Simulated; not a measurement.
CH₉NSSi₂, SMILES `CS[SiH2][SiH2]N`. The species carries charge 0 and has multiplicity 1. The structure was optimised at the PBE0-D4/def2-TZVP level. It is one conformer, not always the lowest.

```xyz
14

C    -2.128   -0.087   -0.572
S    -0.862    0.302   -1.815
Si    0.518    1.387   -0.588
Si    1.266   -0.063    1.096
N     1.438   -1.571    0.297
H    -2.904   -0.658   -1.081
H    -1.719   -0.691    0.238
H    -2.569    0.824   -0.167
H    -0.124    2.613   -0.034
H     1.611    1.787   -1.514
H     2.564    0.378    1.680
H     0.288   -0.056    2.230
H     0.891   -1.753   -0.530
H     1.730   -2.414    0.760
```

Task: What is the dipole moment at B3LYP/def2-TZVPP? (An estimate is asked.)

Result: Computed: 1.75 D, with components (-0.84, -1.17, 0.99) D in this frame, pointing from negative to positive charge.

Task: And with PBE, r2SCAN, ωB97M-V? (Estimate.)

Result: The calculation gave: PBE 1.76 D, r2SCAN 1.83 D, ωB97M-V 1.76 D.

Task: Give the Mulliken charges with B3LYP, ωB97M-V, PBE in def2-TZVPP. (An estimate is asked.)

Result: The calculation gave: 
```tsv
atom	B3LYP	ωB97M-V	PBE
C1	-0.28	-0.36	-0.26
S2	-0.23	-0.18	-0.21
Si3	0.24	0.13	0.19
Si4	0.32	0.24	0.25
N5	-0.40	-0.37	-0.38
H6	0.12	0.14	0.12
H7	0.12	0.14	0.12
H8	0.13	0.15	0.13
H9	-0.07	-0.02	-0.06
H10	-0.06	-0.01	-0.05
H11	-0.08	-0.04	-0.07
H12	-0.10	-0.06	-0.09
H13	0.14	0.13	0.15
H14	0.13	0.11	0.15
```

B3LYP here is the variant with VWN-RPA as its local correlation; programs differ in this.

Wall-clock times of runs on this molecule (14 atoms): PBE0-D4/def2-TZVPP single point, 2 s; wB97M-V/def2-TZVPP single point, 7.5 s; PBE0-D4/def2-TZVP relaxation, 92 s. They ran on one NVIDIA H100 GPU, with 2 threads of AMD EPYC 7R13. The hosts and some GPUs were shared, so the times are rough. The program was a development build.
